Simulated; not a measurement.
Program: an electronic-structure code.

input.yaml

```yaml
crystal:
  lattice:
    - [6.98, 0.0, 0.0]
    - [0.0, 6.98, 0.0]
    - [0.0, 0.0, 6.98]
  atoms:
    - { symbol: Li, position: [-0.00840163, 0.04250495, 0.01521618] }
    - { symbol: Li, position: [0.51227972, 0.02559142, -0.01921294] }
    - { symbol: Li, position: [0.00973859, 0.45801951, 0.01475664] }
    - { symbol: Li, position: [-0.0075347, -0.04611288, 0.42408101] }
    - { symbol: Li, position: [0.27629309, 0.24043201, 0.26890299] }
    - { symbol: Li, position: [0.49142425, 0.4753075, -0.0197145] }
    - { symbol: Li, position: [0.5107868, -0.0269489, 0.53822865] }
    - { symbol: Li, position: [0.72597925, 0.26118634, 0.27004185] }
    - { symbol: Li, position: [0.0079974, 0.54585197, 0.42305253] }
    - { symbol: Li, position: [0.29279617, 0.7593896, 0.23452352] }
    - { symbol: Li, position: [0.22355896, 0.2397229, 0.71187627] }
    - { symbol: Li, position: [0.48994391, 0.52773034, 0.53835781] }
    - { symbol: Li, position: [0.70836761, 0.74127028, 0.23559599] }
    - { symbol: Li, position: [0.77831471, 0.26057213, 0.71148575] }
    - { symbol: Li, position: [0.20383273, 0.75780724, 0.82536919] }
    - { symbol: Li, position: [0.79540477, 0.7423289, 0.82772385] }
    - { symbol: B, position: [9.417e-05, 0.75005708, 0.12494832] }
basis:
  ecutwfc: 420.0
kpoints:
  mp_grid: { grid: [4, 4, 4] }
hamiltonian:
  xc: pbe
scf:
  occupations: { method: gaussian, width: 0.05 }
  lower_state_search: "off"
  max_iter: 2
neb:
  images: 5
  f_tol: 0.05
  initial_path: idpp
  max_iterations: 8
  optimiser: fire
  final_atoms:
    - { symbol: Li, position: [-0.01839656, -0.01616166, -0.0425095] }
    - { symbol: Li, position: [0.51998025, 0.0196421, -0.02592367] }
    - { symbol: Li, position: [-0.01518607, 0.57532504, 0.04833604] }
    - { symbol: Li, position: [0.01799484, -0.01493009, 0.54336155] }
    - { symbol: Li, position: [0.20245837, 0.17360344, 0.23444028] }
    - { symbol: Li, position: [0.51984873, 0.46163155, 0.02694391] }
    - { symbol: Li, position: [0.47834245, 0.02005067, 0.52437112] }
    - { symbol: Li, position: [0.79783022, 0.17430892, 0.26495562] }
    - { symbol: Li, position: [0.01522202, 0.5771013, 0.45292159] }
    - { symbol: Li, position: [0.29308321, 0.76552524, 0.23137446] }
    - { symbol: Li, position: [0.22213275, 0.28902759, 0.76985797] }
    - { symbol: Li, position: [0.4801375, 0.46093798, 0.47166706] }
    - { symbol: Li, position: [0.70725409, 0.76602993, 0.26766053] }
    - { symbol: Li, position: [0.77733845, 0.28879076, 0.73017175] }
    - { symbol: Li, position: [0.27495296, 0.73006837, 0.76936823] }
    - { symbol: Li, position: [0.72461972, 0.73059205, 0.7276545] }
    - { symbol: B, position: [0.00038687, 0.87513774, 0.25099714] }
  order_check: true
```

Run as:

```bash
$ dft run input.yaml --threads 2 --pin off --max-ram 5120MiB --backend cpu --events-out ev --progress --plain --runs-dir out
```

Question: What does the program answer?

Answer: The run did not converge.

```
[...]
Error: did not converge after 2 iterations: dr2 = 3.14e-2 (threshold 1.00e-7), under the density mixer `msr1`, which `scf.mixing.algorithm: auto` chose by the deck's other keys (type `scf.mixing.algorithm: msr1` to keep it); raise `scf.max_iter`, which need not help a stalled SCF, or adjust the mixing (`scf.mixing`) or, under a smearing, its width (`scf.occupations.width`, in either direction: another width is another result); this run sums exchange and correlation on more points than the dense …
```

The run behind this (17 atoms in its input, 2 SCF iterations) lasted 9 s of wall time on 2 threads of Intel Xeon Platinum 8259CL (Skylake/Cascade Lake), with a peak memory of 0.75 GiB. The host was shared, so the time is rough. The program was a development build.
